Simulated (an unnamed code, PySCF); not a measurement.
This PySCF input computes a SVWN5/def2-TZVPD energy:

```python
from pyscf import gto, scf, dft

mol = gto.M(
    atom='''
    C     1.53627098    0.57570899   -0.83305057
    Si    0.00736039    0.01516324    0.00180400
    O    -0.56128161   -1.38620737   -0.65972961
    O    -1.03178877    1.27672941   -0.11791325
    O     0.19845757   -0.35709723    1.59053184
    H     1.68669272    1.60143689   -1.14765947
    H     2.37386683   -0.08712723   -1.01876658
    H    -0.67693740   -1.41683277   -1.61248087
    H    -1.81451475    1.25844256    0.43913093
    H     0.26712377   -1.28985735    1.80971144
    ''',
    basis='def2-tzvpd',
    charge=0,
    spin=1,
    verbose=4,
)

mf = dft.UKS(mol, xc='svwn').density_fit(auxbasis='def2-universal-jkfit')
mf.grids.level = 3
mf.conv_tol = 1e-9
mf.max_cycle = 100
mf.max_memory = 1500
mf.kernel()
if not mf.converged:
    mf = mf.newton()
    mf.kernel(mf.make_rdm1())
for _ in range(2):
    mo, _, stable, _ = mf.stability(return_status=True)
    if stable:
        break
    mf.kernel(mf.make_rdm1(mo, mf.mo_occ))
mf.analyze()
```

Q: Write an input for the same energy in the unnamed code and say what it gives.

A: 
Unnamed-code input:
```yaml
crystal:
  periodic: [false, false, false]
  atoms:
    - {symbol: C, position_ang: [1.53627098, 0.57570899, -0.83305057]}
    - {symbol: Si, position_ang: [0.00736039, 0.01516324, 0.00180400]}
    - {symbol: O, position_ang: [-0.56128161, -1.38620737, -0.65972961]}
    - {symbol: O, position_ang: [-1.03178877, 1.27672941, -0.11791325]}
    - {symbol: O, position_ang: [0.19845757, -0.35709723, 1.59053184]}
    - {symbol: H, position_ang: [1.68669272, 1.60143689, -1.14765947]}
    - {symbol: H, position_ang: [2.37386683, -0.08712723, -1.01876658]}
    - {symbol: H, position_ang: [-0.67693740, -1.41683277, -1.61248087]}
    - {symbol: H, position_ang: [-1.81451475, 1.25844256, 0.43913093]}
    - {symbol: H, position_ang: [0.26712377, -1.28985735, 1.80971144]}
basis:
  gaussian:
    orbitals: def2-TZVPD
hamiltonian:
  xc: {name: SVWN5}
magnetization: {spin_polarized: true, initial_magnetization: 1}
output: {forces: true}
```
It gives -553.38134 Eh, and PySCF -553.38145 Eh, a difference of 0.11 mEh, from the treatment of integrals and grids.

It need not be the lowest isomer of its formula.
